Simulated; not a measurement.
Results at the PBE0-D4/def2-TZVP geometry: HOMO–LUMO gap (PBE0/def2-TZVPP) 7.04 eV; ideal-gas entropy at 298 K and 1 bar (rigid rotor, harmonic PBE0-D4/def2-TZVP) 363 J/(mol·K); HOMO–LUMO gap (PBE/def2-TZVPP) 5.04 eV.

Each molecule was computed in one conformer, which needn't be the lowest.

Q: Which molecule gave them?
A. `[OH][GeH2][SnH3]`
B. `C1[CH2][GeH2][NH]1`
C. `FCO[SiH2]F`
D. `BCBS`

A: A. The others give `C1[CH2][GeH2][NH]1`: 6.62, 304, 4.42; `FCO[SiH2]F`: 9.72, 339, 7.15; `BCBS`: 6.31, 324, 4.22.

Wall times of runs on species here: PBE0-D4/def2-TZVP vibrational analysis (4 runs), 75 s to 5.5 min each. They ran on 2 to 4 threads of various Arm Neoverse and Intel Xeon processors (where recorded). Some shared hosts; development build.
